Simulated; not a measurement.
Ideal-gas functions of `O=C(S)BF` at 298.15 K and 1 bar, from a frequency run at PBE0-D4/def2-TZVP.

Molar mass 91.9 g/mol, point group C1 (symmetry number 1), electronic degeneracy 1, moments of inertia 64.874, 206.95, 261.412 u Å². Harmonic wavenumbers (cm⁻¹, unscaled): 33, 185, 243, 341, 400, 512, 732, 833, 899, 1019, 1123, 1396, 1782, 2629, 2701.

Use S(trans) = R[1.5 ln M + 2.5 ln T − 1.1517]; rotational temperatures θ = 24.2544 K / I; S(rot) = R[ln(√π/σ · √(T³/θAθBθC)) + 1.5]; for each mode x = 1.438777 ν̃/T, S = R[x/(eˣ − 1) − ln(1 − e⁻ˣ)] and H = RT x/(eˣ − 1); 1 cm⁻¹ = 0.0119627 kJ/mol; R = 8.31446 J/(mol·K).

**Question.** By hand: the entropy, in J/(mol·K).

**Answer.** Translation 165.2. Rotation: θ = 0.3739, 0.1172, 0.0928 K, giving 111.2. Vibration, mode by mode: 23.60, 9.53, 7.45, 5.05, 4.03, 2.63, 1.13, 0.76, 0.59, 0.36, 0.24, 0.08, 0.01, 0.00, 0.00, in all 55.5. Electronic 0.0. Sum 331.9 J/(mol·K).

**Question.** By hand: H − E and G − E in kJ/mol, counted from the electronic energy.

**Answer.** Zero-point energy ½ × 14828 × 0.0119627 = 88.7; thermal vibration 8.2; translation, rotation and pV give 4 RT = 9.9. H − E = 106.8 kJ/mol, and G − E = 106.8 − 298.15 × 331.9/1000 = 7.8 kJ/mol.

Vibration gives 17 % of the entropy, 23.6 J/(mol·K) of it from the mode under 150 cm⁻¹: soft modes count most, and the harmonic formula is weakest for them. The sum counts one conformer and one mirror image; others add a mixing term.

Wall-clock times of runs on this molecule (7 atoms): PBE0-D4/def2-TZVP relaxation, 1.7 min; PBE0-D4/def2-TZVP vibrational analysis, 1.9 min. They ran on 2 threads of Arm Neoverse V1. The hosts were shared, and the program was a development build.
